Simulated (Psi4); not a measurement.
HfO2, charge +1, doublet, geometry from GFN2-xTB (such geometries of metal compounds can be far from the true shape) (the multiplicity is a formal guess) (core potentials on Hf); PBE0/def2-SVP (Psi4).

Starting point, a job that works:

Input for Psi4:
```
memory 2 GB

molecule mol {
1 2
  Hf    0.133532   -0.001500    0.157271
  O     0.492261    0.253488   -1.633513
  O    -1.694045   -0.239990    0.218076
}

set basis def2-svp
set reference uks

energy('pbe0')
print_variables()
```

It converges to -197.85203 Eh.

Edit:
```diff
 1 2
-  Hf    0.133532   -0.001500    0.157271
-  O     0.492261    0.253488   -1.633513
-  O    -1.694045   -0.239990    0.218076
+Hf    0.13353162   -0.00149971    0.15727078
+O     0.29495973    0.11324470   -0.64858201
+O    -1.69404529   -0.23999043    0.21807616
 }
```

Task: Predict the outcome of the edited job.

Result: Atom 2 was placed far too close to atom 1. The run ends without an error, but with the wrong result: -192.77061 Eh against -197.85203 Eh for the correct input (5.08 Eh). Signs: nuclear repulsion 104.17 Eh in place of 66.75 Eh; <S^2> 0.77 in place of 0.81.

Edit:
```diff
 1 2
-  Hf    0.133532   -0.001500    0.157271
-  O     0.492261    0.253488   -1.633513
-  O    -1.694045   -0.239990    0.218076
+Hf    0.13353162   -0.00149971    0.15727078
+O     0.49226076    0.25348786
+O    -1.69404529   -0.23999043    0.21807616
 }
```

Task: What happens when this is run?

Result: The z coordinate of atom 2 was lost. The program stops before any SCF cycle: `qcelemental.exceptions.MoleculeFormatError: Unprocessable Molecule remnants under [psi4, xyz, xyz+, psi4+]:`.

Edit:
```diff
-set basis def2-svp
+set basis 6-311g**
 set reference uks
```

Task: What does the program do after this edit?

Result: 6-311G** has no functions for one of the elements. The program stops before any SCF cycle: `psi4.driver.qcdb.exceptions.BasisSetNotFound: BasisSet::construct: Unable to find a basis set for atom 1 for key BASIS among:`.

Edit:
```diff
 set basis def2-svp
-set reference uks
```

Task: Predict the outcome of the edited job.

Result: The reference was left at its restricted default for an open shell. The program stops before any SCF cycle: `Fatal Error: RHF: RHF reference is only for singlets.`.
